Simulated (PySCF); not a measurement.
A series of substituents X on one scaffold: cyclopropyl-X. All species are isolated molecules in the gas phase. One relaxed conformer stands for each flexible species; it need not be the lowest. Strings in code marks are SMILES.

Calculation: B3LYP-D3(BJ)/def2-TZVP (PySCF). All candidates: neutral, multiplicity 1. B3LYP has the VWN-RPA correlation part, as in Gaussian. Delta-SCF ions had no search for a lower state. 

- HOMO: -6.04 eV
- vertical ionisation energy (Delta-SCF): 8.43 eV
- HOMO–LUMO gap: 3.94 eV

Question: Name which member has these values.
A) `[SiH3]C1CC1`
B) `[AlH2][CH]1CC1`
C) `CSC1CC1` (C–S–C–C torsion 76°)
D) `S=CC1CC1` (S–C–C–C torsion 147°)

Answer: D, `S=CC1CC1` (S–C–C–C torsion 147°). The others give `CSC1CC1` (C–S–C–C torsion 76°): -6.05 eV, 8.41 eV, 6.69 eV; `[AlH2][CH]1CC1`: -7.42 eV, 9.66 eV, 5.96 eV; `[SiH3]C1CC1`: -8.07 eV, 10.35 eV, 8.72 eV
